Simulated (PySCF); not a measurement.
H$_{3}$F$_{2}$GaSi, singlet, geometry from GFN2-xTB (such geometries of metal compounds can be far from the true shape).

The PySCF input:
```python
from pyscf import gto, scf, dft, solvent

mol = gto.Mole()
mol.atom = '''
    Ga    0.16753953   -0.18520433    0.25012195
    F     1.89151507   -0.64217655    0.24894207
    F    -0.55572900   -0.81926915    1.75267888
    Si   -0.97447365    1.06973261   -1.45972578
    H    -2.29760799    1.42201545   -0.93344756
    H    -1.09204710    0.22292905   -2.65380468
    H    -0.18351409    2.27314434   -1.74495575
'''
mol.basis = '6-31g'
mol.verbose = 3
mol.build()

mf = dft.RKS(mol)
mf.xc = 'pbe'
mf = mf.PCM()
mf.with_solvent.method = 'IEF-PCM'
mf.with_solvent.eps = 4.7113
mf.with_solvent.r_probe = 0.5
mf.kernel()
```

Task: What does this run give for the total energy, HOMO energy, HOMO-LUMO gap?

Result: 
```json
{
 "total_energy": "-2414.8692 Eh",
 "HOMO energy": "-7.61 eV",
 "HOMO-LUMO gap": "5.52 eV"
}
```

Task: Roughly what does it cost on one core?

Result: around 30 core-seconds (rough).
